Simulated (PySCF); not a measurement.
CH12N2Si3, SMILES N[SiH2]C(N)([SiH3])[SiH3]. Atoms are numbered in the order given.

```xyz
18

N      2.5916     0.1027    -0.3464
Si     1.2113     0.9503     0.2740
C     -0.3038    -0.1874     0.2703
N     -0.2522    -1.2076     1.3428
Si    -1.9114     0.7856     0.4976
Si    -0.3983    -1.1033    -1.3881
H      3.2488     0.5877    -0.9450
H      3.0530    -0.6307     0.1783
H      1.3735     1.3987     1.7011
H      1.0420     2.1478    -0.6052
H      0.5449    -1.8324     1.2259
H     -0.1533    -0.7736     2.2607
H     -2.0553     1.8130    -0.5802
H     -1.8765     1.4903     1.8201
H     -3.0919    -0.1280     0.4813
H      0.6259    -2.1920    -1.4076
H     -1.7453    -1.7244    -1.5813
H     -0.1410    -0.1538    -2.5132
```

Coordinates come from a PBE0-D3(BJ)/def2-SVP optimisation. The geometry has at least one imaginary mode, so it is a saddle point at that level. This is a generated structure with no PubChem entry under its InChIKey; it may be hypothetical. The values are those of a single conformer.

Level of theory: M06-2X/def2-TZVP in PySCF.

Atomic charges (e):

```json
[
 {"atom": "N1", "Mulliken": "-0.70", "meta-Löwdin": "-0.75"},
 {"atom": "Si2", "Mulliken": "0.34", "meta-Löwdin": "0.75"},
 {"atom": "C3", "Mulliken": "-0.32", "meta-Löwdin": "-0.56"},
 {"atom": "N4", "Mulliken": "-0.54", "meta-Löwdin": "-0.51"},
 {"atom": "Si5", "Mulliken": "0.18", "meta-Löwdin": "0.49"},
 {"atom": "Si6", "Mulliken": "0.20", "meta-Löwdin": "0.50"},
 {"atom": "H7", "Mulliken": "0.26", "meta-Löwdin": "0.24"},
 {"atom": "H8", "Mulliken": "0.25", "meta-Löwdin": "0.23"},
 {"atom": "H9", "Mulliken": "-0.03", "meta-Löwdin": "-0.14"},
 {"atom": "H10", "Mulliken": "-0.01", "meta-Löwdin": "-0.11"},
 {"atom": "H11", "Mulliken": "0.24", "meta-Löwdin": "0.21"},
 {"atom": "H12", "Mulliken": "0.25", "meta-Löwdin": "0.22"},
 {"atom": "H13", "Mulliken": "-0.02", "meta-Löwdin": "-0.10"},
 {"atom": "H14", "Mulliken": "-0.03", "meta-Löwdin": "-0.10"},
 {"atom": "H15", "Mulliken": "-0.01", "meta-Löwdin": "-0.09"},
 {"atom": "H16", "Mulliken": "-0.03", "meta-Löwdin": "-0.10"},
 {"atom": "H17", "Mulliken": "-0.02", "meta-Löwdin": "-0.10"},
 {"atom": "H18", "Mulliken": "-0.02", "meta-Löwdin": "-0.10"}
]
```

Q: Give the Mayer and Wiberg (Löwdin basis) orders of the bonds. (Estimate from the structure and the level; the computed values follow.)

A: 
| bond | Mayer | Wiberg |
|---|---|---|
| N1–Si2 | 1.09 | 1.50 |
| Si2–C3 | 0.96 | 1.05 |
| C3–N4 | 0.81 | 1.35 |
| C3–Si5 | 0.97 | 1.09 |
| C3–Si6 | 0.95 | 1.07 |
| N1–H7 | 0.91 | 0.96 |
| N1–H8 | 0.91 | 0.96 |
| Si2–H9 | 0.96 | 0.91 |
| Si2–H10 | 0.96 | 0.91 |
| N4–H11 | 0.92 | 0.95 |
| N4–H12 | 0.92 | 0.94 |
| Si5–H13 | 0.95 | 0.94 |
| Si5–H14 | 0.95 | 0.94 |
| Si5–H15 | 0.96 | 0.94 |
| Si6–H16 | 0.95 | 0.94 |
| Si6–H17 | 0.96 | 0.94 |
| Si6–H18 | 0.95 | 0.94 |
